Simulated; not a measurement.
`B[SiH](Cl)[SnH3]` + `[OH][GaH2]` → `B[O][GaH2]` + `Cl[SiH2][SnH3]` at 400 K and 1 bar (cleavage of the B–Si bond).

Isolated molecules relaxed with PBE0-D4/def2-TZVP; ΔE leaves out vibrations. CCSD(T)/CBS is the MP2 limit (def2-TZVPP, def2-QZVPP) plus CCSD(T) − MP2 in def2-TZVPP, frozen cores. def2 core potentials past Kr. For Ga, Sn outer-core shells are correlated without core-valence functions, which leaves a few kJ/mol of doubt a bond. Scalar relativity is left out up to krypton.

```csv
species,CCSD(T)/CBS energy (Eh),H − E (kJ/mol),S (J/(mol·K))
`B[SiH](Cl)[SnH3]`,-991.28328,172.9,428.7
`[OH][GaH2]`,-2000.92981,89.0,281.3
`B[O][GaH2]`,-2026.35181,125.7,339.6
`Cl[SiH2][SnH3]`,-965.91563,132.4,381.8
```

H − E and S are ideal-gas, rigid-rotor, harmonic terms from PBE0-D4/def2-TZVP, for one conformer and one mirror image of each species. 1 Eh = 2625.50 kJ/mol, R = 8.31446 J/(mol·K).

By hand: ΔE, ΔH, ΔS and ΔG.

ΔE = (-2026.35181) + (-965.91563) − (-991.28328) − (-2000.92981) = -0.05435 Eh = -142.7 kJ/mol. Δ(H − E) = 125.7 + 132.4 − 172.9 − 89.0 = -3.8, so ΔH = -146.5 kJ/mol. ΔS = 339.6 + 381.8 − 428.7 − 281.3 = 11.4 J/(mol·K). ΔG = -146.5 − 400 × (11.4)/1000 = -151.1 kJ/mol.

By hand: the equilibrium constant, and the temperature at which ΔG would vanish if ΔH and ΔS stayed fixed.

log₁₀ K = −ΔG/(RT ln 10) = 19.7. ΔH and −TΔS have one sign here, so there is no such temperature.

The number of gas molecules stays the same, so ΔS is small and ΔH decides. A doubt of 5 kJ/mol in ΔE shifts log₁₀ K by 0.7 here. Other conformers and mirror images would add mixing entropy, several J/(mol·K) or more a flexible species. Modes under 60 cm⁻¹, often nearly free rotors, make the harmonic entropy too high. These are equilibria of isolated gas molecules and say nothing of rates. Largest T1 diagnostic: 0.016 (customary marks: 0.02 for closed shells, 0.045 for open ones).

ΔS is within the doubt of such terms, so its sign, and with it that verdict, could turn.

Wall-clock times of runs on species here (5 to 10 atoms): PBE0-D4/def2-TZVPP single point (4 runs), 2.3 to 3.8 s each; MP2/def2-QZVPP single point (3 runs), 16 to 24 s each; PBE0-D4/def2-TZVP relaxation (4 runs), 13 s to 3 min each; PBE0-D4/def2-TZVP vibrational analysis (4 runs), 75 s to 2.3 min each. They ran on 2 to 4 threads of various Arm Neoverse processors (where recorded). Some hosts were shared with other jobs. The program was a development build.
